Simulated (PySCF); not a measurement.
How do the members of this family differ from one of them?

PySCF, PBE0/def2-SVPD, density fitting, gas phase; each molecule at its own PBE0-D3(BJ)/def2-SVP geometry, one conformer. Singlet excitations by full TDDFT with frozen cores and triplets by Tamm–Dancoff TDDFT. 

Reference: `CC[Si](C)(C)CC`, with HOMO energy -7.69 eV, LUMO energy 0.53 eV, lowest singlet excitation 7.17 eV, lowest triplet excitation 7.05 eV, mean polarisability 100.5 au and dipole moment 0.11 D.

Changes against it:

| molecule | Δ HOMO energy (eV) | Δ LUMO energy (eV) | Δ lowest singlet excitation (eV) | Δ lowest triplet excitation (eV) | Δ mean polarisability (au) | Δ dipole moment (D) |
| --- | --- | --- | --- | --- | --- | --- |
| CCCC[Si](C)(C)CCCC | +0.05 | -0.04 | -0.02 | +0.01 | +49.7 | -0.10 |
| CC(C)N[Si](C)(C)NC(C)C | +1.36 | -0.10 | -1.49 | -1.51 | +39.3 | +0.64 |
| CN[Si](C)(C)NC | +1.37 | -0.04 | -1.49 | -1.53 | -8.0 | -0.04 |
| C[Si](C)(c1ccccc1)c1ccccc1 | +0.57 | -1.10 | -1.84 | -3.05 | +85.1 | +0.03 |

Rows whose labels were lost:

```json
{"row": "P", "Δ HOMO energy (eV)": "-0.01", "Δ LUMO energy (eV)": "-0.23", "Δ lowest singlet excitation (eV)": "-0.07", "Δ lowest triplet excitation (eV)": "-0.06", "Δ mean polarisability (au)": "+73.7", "Δ dipole moment (D)": "+0.34"}
{"row": "Q", "Δ HOMO energy (eV)": "+0.10", "Δ LUMO energy (eV)": "-0.03", "Δ lowest singlet excitation (eV)": "-0.08", "Δ lowest triplet excitation (eV)": "-0.06", "Δ mean polarisability (au)": "+29.3", "Δ dipole moment (D)": "+0.50"}
{"row": "R", "Δ HOMO energy (eV)": "+0.53", "Δ LUMO energy (eV)": "-0.09", "Δ lowest singlet excitation (eV)": "-0.50", "Δ lowest triplet excitation (eV)": "-0.44", "Δ mean polarisability (au)": "+47.4", "Δ dipole moment (D)": "-0.05"}
```

Q: Which row belongs to which of `C[Si](C)(C)O[Si](C)(C)O[Si](C)(C)C`, `CC(C)O[Si](C)(C)OC(C)C` and `CC(C)(C)[Si](C)(C)C(C)(C)C`?

A: P = `C[Si](C)(C)O[Si](C)(C)O[Si](C)(C)C`, Q = `CC(C)O[Si](C)(C)OC(C)C` and R = `CC(C)(C)[Si](C)(C)C(C)(C)C`. P and Q are told apart most clearly by the mean polarisability (+73.7 against +29.3 au); P and R are told apart most clearly by the mean polarisability (+73.7 against +47.4 au); Q and R are told apart most clearly by the mean polarisability (+29.3 against +47.4 au); R lies nearest to the labelled row of `CCCC[Si](C)(C)CCCC`.

Run times: 8 timed runs behind this (TDDFT PBE0/def2-SVPD; inputs of 21 to 37 atoms) needed 23 s to 2.7 min of wall time each (median 1.9 min), on 2 threads of various AMD EPYC and Intel Xeon processors. The hosts were shared, so the times are rough.
